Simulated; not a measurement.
A set of 12 reactions (ligand exchange), with CCSD(T)/CBS values in kJ/mol:

| reaction | ΔE |
| --- | --- |
| `C[O][In]([Cl])[Cl]` + H₂Se → `[Cl][In]([Cl])[SeH]` + CH₃OH | -94.1 |
| `CO[CH2][AlH][CH3]` + H₂Te → `[CH3][AlH][TeH]` + `COC` | -155.0 |
| `O[SiH2]C[Si](O)(Cl)Cl` + `O[SiH3]` → `O[Si](Cl)(Cl)O[SiH3]` + `C[SiH2]O` | -99.2 |
| `CO[Si@H](F)C#C[Si@@H](F)OC` + `N=C=O` → `CO[SiH](F)N=C=O` + `C#C[SiH](F)OC` | -67.0 |
| `F[SiH2][SiH]1C[SiH2]1` + H₂S → `S[SiH]1C[SiH2]1` + `F[SiH3]` | -50.0 |
| `[OH][Hf]([OH])([SH])[Cl]` + H–F → `[OH][Hf]([F])([SH])[Cl]` + H₂O | -38.7 |
| `[NH2][GeH2][SiH2]O` + `N[SiH2]S` → `N[SiH2][S][GeH2][NH2]` + `O[SiH3]` | -57.6 |
| `[SiH3][O][SnH2][Cl]` + `[OH][Ga]([OH])[OH]` → `[OH][Ga]([OH])[O][SiH3]` + `[OH][SnH2][Cl]` | 5.2 |
| `O[SiH](F)CCl` + `O[SiH](O)O` → `O[SiH](O)O[SiH](O)F` + `CCl` | -140.7 |
| `CS[SiH](F)[SiH3]` + `O[SiH3]` → `F[SiH]([SiH3])O[SiH3]` + CH₃SH | -56.8 |
| `[CH3][Al]([F])[F]` + HCl → `[F][Al]([F])[Cl]` + CH₄ | -148.5 |
| `OB(F)[SiH3]` + `C=N` → `C=NB(F)[SiH3]` + H₂O | 52.0 |

Computed with an electronic-structure code on PBE0-D4/def2-TZVP structures; ΔE is electronic, products minus reactants. CCSD(T)/CBS adds triple-zeta CCSD(T) − MP2 to the extrapolated MP2 energy (def2 sets, frozen cores). This one scheme is used for every species. DFT in def2-TZVPP. B3LYP here is the variant with VWN-RPA as its local correlation; programs differ in this. Elements past krypton have def2 core potentials. For Ga, Ge, Hf, In, Se, Sn, Te outer-core shells are correlated without core-valence functions, which leaves a few kJ/mol of doubt a bond. Scalar relativity is left out up to krypton. One conformer a species, not always the lowest.

(1) Give the mean, mean absolute and largest difference (level minus CCSD(T)/CBS, kJ/mol) for: r2SCAN-D4, PBE0-D4, ωB97X-V, ωB97M-V, B3LYP, HF/def2-TZVPP, MP2/def2-TZVPP, SCS-MP2/def2-TZVPP, CCSD(T)/def2-TZVPP, HF/def2-QZVPP, SCS-MP2/def2-QZVPP, HF/CBS(def2), MP2/CBS(def2), CCSD/CBS(def2). (An estimate is asked.)

The largest T1 diagnostic in the set is 0.018, for `N=C=O` (customary mark 0.02).

CCSD(T)/CBS is a level of theory with its own doubt, and the functionals carry their triple-zeta basis error, so these figures describe this set and don't rank the functionals.

Answers

(1) The program gave:
```
             level   mean  mean absolute  largest
         r2SCAN-D4    0.0            3.3     -9.1
           PBE0-D4    2.0            6.1     10.1
           ωB97X-V    0.9            2.6      8.1
           ωB97M-V    0.8            2.8     10.0
             B3LYP   -1.2            4.3     10.2
     HF/def2-TZVPP  -12.6           15.4    -30.3
    MP2/def2-TZVPP   -1.9            3.3    -11.9
SCS-MP2/def2-TZVPP   -2.7            4.0    -11.7
CCSD(T)/def2-TZVPP    0.7            2.2      5.3
     HF/def2-QZVPP  -13.2           16.0    -33.5
SCS-MP2/def2-QZVPP   -3.4            3.9    -10.1
      HF/CBS(def2)  -13.3           16.1    -33.9
     MP2/CBS(def2)   -2.6            4.4     -9.5
    CCSD/CBS(def2)   -1.7            2.1     -5.0
```

Wall-clock times of runs on species here (2 to 18 atoms): PBE0-D4/def2-TZVPP single point (45 runs), 0.15 to 27 s each on 2 to 4 threads, plus one NVIDIA H100 GPU for 6 of the runs; B97M-V/def2-TZVPP single point (36 runs), 0.45 to 36 s each on 2 to 4 threads, plus one NVIDIA H100 GPU for 2 of the runs; wB97M-V/def2-TZVPP single point (45 runs), 0.55 to 31 s each on 2 to 4 threads, plus one NVIDIA H100 GPU for 6 of the runs; CCSD(T)/def2-QZVPP single point (16 runs), 0.75 to 87 s each on 2 to 4 threads, plus one NVIDIA H100 GPU for 2 of the runs; CCSD(T)/def2-TZVPP single point (45 runs), 0.25 s to 4.6 min each on 2 to 4 threads, plus one NVIDIA H100 GPU for 8 of the runs; PBE0-D4/def2-TZVP vibrational analysis (35 runs), 0.8 s to 3.9 min each on 2 to 4 threads, plus one NVIDIA H100 GPU for one of the runs. They ran on various AMD EPYC, Arm Neoverse and Intel Xeon processors (where recorded). Some hosts and some GPUs were shared with other jobs. The program was a development build.
